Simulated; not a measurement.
All-electron atom: Pr2+ in [Xe] 4f1 6s2 (not the ground configuration).

Method: Dirac Kohn-Sham, revPBE, spin-unpolarised, spherical densities, finite nucleus; open shells are shared between the two j in proportion to 2j + 1; Fermi nuclear charge, rms radius 4.8919 fm; computed with a radial shooting solver on a logarithmic mesh with Libxc functionals.

Energy parts (hartree):
| part | energy |
|---|---|
| total | -9241.3099 |
| kinetic | 9939.7560 |
| electron-nucleus | -22482.8891 |
| Hartree | 3517.4441 |
| exchange-correlation | -215.6209 |

Orbitals (lengths in bohr, moments of r in powers of bohr):
[
 {"orbital": "1s1/2", "occ.": "2", "eigenvalue (hartree)": "-1536.414", "<r>": "0.02409", "<r^2>": "0.0007896", "small-component weight": "4.78e-02"},
 {"orbital": "2s1/2", "occ.": "2", "eigenvalue (hartree)": "-248.1174", "<r>": "0.1026", "<r^2>": "0.01248", "small-component weight": "1.04e-02"},
 {"orbital": "2p1/2", "occ.": "2", "eigenvalue (hartree)": "-234.5461", "<r>": "0.08606", "<r^2>": "0.009134", "small-component weight": "1.04e-02"},
 {"orbital": "2p3/2", "occ.": "4", "eigenvalue (hartree)": "-216.8301", "<r>": "0.09237", "<r^2>": "0.01039", "small-component weight": "9.80e-03"},
 {"orbital": "3s1/2", "occ.": "2", "eigenvalue (hartree)": "-54.57704", "<r>": "0.2720", "<r^2>": "0.08466", "small-component weight": "3.21e-03"},
 {"orbital": "3p1/2", "occ.": "2", "eigenvalue (hartree)": "-48.80765", "<r>": "0.2617", "<r^2>": "0.07963", "small-component weight": "3.15e-03"},
 {"orbital": "3p3/2", "occ.": "4", "eigenvalue (hartree)": "-45.29866", "<r>": "0.2740", "<r^2>": "0.08707", "small-component weight": "2.97e-03"},
 {"orbital": "3d3/2", "occ.": "4", "eigenvalue (hartree)": "-35.23538", "<r>": "0.2453", "<r^2>": "0.07098", "small-component weight": "2.85e-03"},
 {"orbital": "3d5/2", "occ.": "6", "eigenvalue (hartree)": "-34.47971", "<r>": "0.2491", "<r^2>": "0.07308", "small-component weight": "2.80e-03"},
 {"orbital": "4s1/2", "occ.": "2", "eigenvalue (hartree)": "-11.84568", "<r>": "0.6197", "<r^2>": "0.4333", "small-component weight": "1.00e-03"},
 {"orbital": "4p1/2", "occ.": "2", "eigenvalue (hartree)": "-9.67944", "<r>": "0.6365", "<r^2>": "0.4606", "small-component weight": "9.35e-04"},
 {"orbital": "4p3/2", "occ.": "4", "eigenvalue (hartree)": "-8.91341", "<r>": "0.6635", "<r^2>": "0.5003", "small-component weight": "8.77e-04"},
 {"orbital": "4d3/2", "occ.": "4", "eigenvalue (hartree)": "-5.34892", "<r>": "0.7115", "<r^2>": "0.5863", "small-component weight": "7.32e-04"},
 {"orbital": "4d5/2", "occ.": "6", "eigenvalue (hartree)": "-5.21247", "<r>": "0.7209", "<r^2>": "0.6017", "small-component weight": "7.17e-04"},
 {"orbital": "5s1/2", "occ.": "2", "eigenvalue (hartree)": "-2.34739", "<r>": "1.437", "<r^2>": "2.312", "small-component weight": "2.38e-04"},
 {"orbital": "5p1/2", "occ.": "2", "eigenvalue (hartree)": "-1.72374", "<r>": "1.583", "<r^2>": "2.823", "small-component weight": "1.97e-04"},
 {"orbital": "5p3/2", "occ.": "4", "eigenvalue (hartree)": "-1.59903", "<r>": "1.653", "<r^2>": "3.078", "small-component weight": "1.82e-04"},
 {"orbital": "4f5/2", "occ.": "0.428571", "eigenvalue (hartree)": "-1.15436", "<r>": "0.9379", "<r^2>": "1.103", "small-component weight": "4.17e-04"},
 {"orbital": "4f7/2", "occ.": "0.571429", "eigenvalue (hartree)": "-1.13796", "<r>": "0.9451", "<r^2>": "1.121", "small-component weight": "4.12e-04"},
 {"orbital": "5d3/2", "occ.": "0", "eigenvalue (hartree)": "-0.74642", "<r>": "2.215", "<r^2>": "5.635", "small-component weight": "1.04e-04"},
 {"orbital": "5d5/2", "occ.": "0", "eigenvalue (hartree)": "-0.73249", "<r>": "2.247", "<r^2>": "5.795", "small-component weight": "1.01e-04"},
 {"orbital": "6s1/2", "occ.": "2", "eigenvalue (hartree)": "-0.62101", "<r>": "3.373", "<r^2>": "12.65", "small-component weight": "5.01e-05"},
 {"orbital": "6p1/2", "occ.": "0", "eigenvalue (hartree)": "-0.47296", "<r>": "3.886", "<r^2>": "16.82", "small-component weight": "3.87e-05"},
 {"orbital": "6p3/2", "occ.": "0", "eigenvalue (hartree)": "-0.45282", "<r>": "4.023", "<r^2>": "18.03", "small-component weight": "3.67e-05"},
 {"orbital": "5f5/2", "occ.": "0", "eigenvalue (hartree)": "-0.21050", "<r>": "5.210", "<r^2>": "30.96", "small-component weight": "1.90e-05"},
 {"orbital": "5f7/2", "occ.": "0", "eigenvalue (hartree)": "-0.21010", "<r>": "5.224", "<r^2>": "31.12", "small-component weight": "1.89e-05"}
]

The highest occupied level is 6s1/2 at -16.898 eV. The configuration is held as typed, so some empty levels lie below it. The density falls to 0.001 e/bohr^3 at r = 4.72 bohr. Summed over all electrons, <r^2> = 60.23 bohr^2, which gives a Langevin (diamagnetic) susceptibility term of -47.7 x 10^-6 cm^3/mol. The electron density at the nucleus is 4.172e+05 e/bohr^3.

The calculation behind this took 0.22 s on one thread of Arm Neoverse N1. The host was shared, so the time is rough.
